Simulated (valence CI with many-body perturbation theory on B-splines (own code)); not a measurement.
# At46+: magnetic and hyperfine properties of the levels

Calculated by configuration interaction combined with many-body perturbation theory (CI+MBPT): three valence electrons over a frozen Dirac-Fock core [Kr], a basis of 9 s, 9 p, 10 d, 8 f, 5 g, 3 h, 1 i functions for each j, with the one-electron correlation potential Σ1 (screened to all orders), the two-electron term Σ2, the three-electron term Σ3, Breit, model QED; selected single and double excitations, second order for the rest (own B-spline code, finite nucleus).

No measured spectrum was set against this ion. As an estimate, large intervals hold to a few tenths of a per cent, small ones and those within an open d or f shell to about a per cent. Only levels of the ground parity were solved; by the run's estimate the other parity begins above the list, which can be wrong where configurations are misplaced.

A/g_I is the dipole constant over the nuclear g factor μ/I (μ in nuclear magnetons, uniformly magnetised nucleus), B/Q the quadrupole constant per barn. Both hold the static response of the core; the bare values leave it out. Large factors of s and p1/2 electrons are usually good to 5 to 10 %; those of open d and f shells near neutrality can be off by tens of per cent, and small factors of p3/2, d and f electrons come from cancelling terms and can be off by a factor of two or in sign, in half-filled shells by more. B is blank for J = 1/2, where it vanishes, and for nearly pure S terms. Energies count from the lowest level.

Levels are named by their leading jj configuration (3d3/2^4 stands for four electrons in 3d with j = 3/2), which in mixed levels can hold well under half, so a name can repeat and another be missing. Letters in brackets count levels of one name in rising energy.

```
                    Level  E (cm⁻¹)      g  A/g_I (MHz)  A/g_I bare  B/Q (MHz/b)  B/Q bare
          (4d3/2^3) J=3/2         0  0.733        49500       48000       -32900    -31900
(4d3/2^2 4d5/2) J=5/2 [a]    280200  1.058        27500       27400       -17500    -17000
    (4d3/2^2 4d5/2) J=3/2    301940  1.170        21700       22000        -5580     -5390
    (4d3/2^2 4d5/2) J=7/2    320710  1.038        30300       30000        13900     13400
    (4d3/2^2 4d5/2) J=9/2    321070  1.034        31200       31000        36800     35400
    (4d3/2^2 4d5/2) J=1/2    322940  1.807       -24300      -21400                       
(4d3/2^2 4d5/2) J=5/2 [b]    410460  1.231        17900       18400        56100     54200
(4d3/2 4d5/2^2) J=7/2 [a]    594640  1.128        21600       21800        -5100     -4990
    (4d3/2 4d5/2^2) J=9/2    614260  1.134        23100       23200         9180      8730
(4d3/2 4d5/2^2) J=3/2 [a]    630180  1.109        26300       26300       -31700    -30700
    (4d3/2 4d5/2^2) J=1/2    641800  1.518       -11400       -9740                       
(4d3/2 4d5/2^2) J=5/2 [a]    644890  1.310         6340        7200        37600     36300
   (4d3/2 4d5/2^2) J=11/2    650920  1.085        26300       26300        67400     65200
(4d3/2 4d5/2^2) J=5/2 [b]    680710  1.087        28300       28200       -13600    -13100
(4d3/2 4d5/2^2) J=7/2 [b]    682530  1.085        27300       27200        13600     13200
(4d3/2 4d5/2^2) J=3/2 [b]    757840  0.872        44800       43900        43900     42500
          (4d5/2^3) J=9/2    927840  1.168        18500       18700         4040      3920
          (4d5/2^3) J=3/2    976890  1.150        19200       19400         2070      1980
          (4d5/2^3) J=5/2   1016100  1.171        18500       18800         3770      3640
```

Run time: the calculation behind this needed 66 s on one thread of Intel Xeon Platinum 8488C (Sapphire Rapids). The host was shared, so the time is rough.
